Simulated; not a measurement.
Spin states of tetrasilane, started from a rough parent molecule geometry. Each multiplicity (1, 3) was relaxed separately from this start (or a copy with other small noise):

```xyz
14

Si     2.1094    -0.8721     0.8841
Si     1.1000     1.1085     0.2782
Si    -0.7226     0.8273    -1.1738
Si    -2.3710    -0.5145    -0.2123
H      3.3305    -0.7176     1.7230
H      1.1541    -1.7399     1.6052
H      2.5011    -1.6671    -0.2825
H      2.0898     2.0269    -0.3181
H      0.6593     1.8256     1.4829
H     -0.2166     0.1794    -2.4356
H     -1.3075     2.1064    -1.6115
H     -2.8683     0.0269     1.0457
H     -3.5879    -0.7185    -1.0514
H     -1.8705    -1.8712     0.0660
```

Charge 0. Energies are electronic, without zero-point terms. Runs at multiplicity 5 are not shown (unconverged, doubtful or too high), so this orders the listed states alone. The multiplicity alone is fixed; the spatial state is the one that the search reached.

Results with PBE0/def2-TZVP (unrestricted):

```csv
state,ΔE (kcal/mol),<S²>,point group,bonding,Hessian
singlet,0.0,0.00,C2,same bonds,minimum
triplet,71.1,2.01,C1,"complex of H5Si2 + H5Si2 (closest contact H···H 3.2 Å), [SiH2][SiH3].[SiH2][SiH3]",very flat minimum (lowest mode 13 cm⁻¹; its symmetry is not resolved)
```

- singlet: Bond lengths (Å): Si1–Si2 2.342, Si1–H5 1.488, Si1–H6 1.488, Si1–H7 1.488, Si2–Si3 2.343, Si2–H8 1.491, Si2–H9 1.491, Si3–Si4 2.341 (the first ones only); angles (°): Si2–Si1–H5 110.8, Si2–Si1–H6 110.1, Si2–Si1–H7 110.0, H5–Si1–H6 108.7, H5–Si1–H7 108.7, H6–Si1–H7 108.5, Si1–Si2–Si3 111.4, Si1–Si2–H8 109.4 (the first ones only).
- triplet: Bond lengths (Å): Si1–Si2 2.330, Si1–H5 1.491, Si1–H6 1.489, Si1–H7 1.487, Si2–H8 1.490, Si2–H9 1.488, Si3–Si4 2.327, Si3–H10 1.488 (the first ones only); angles (°): Si2–Si1–H5 107.4, Si2–Si1–H6 112.8, Si2–Si1–H7 111.6, H5–Si1–H6 108.6, H5–Si1–H7 108.0, H6–Si1–H7 108.4, Si1–Si2–H8 113.2, Si1–Si2–H9 116.7 (the first ones only); closest contact between the pieces: H9···H11 3.22.

triplet: Which piece holds the spin is not read from the run.
triplet: Distances between the pieces and their soft modes are only loosely converged.
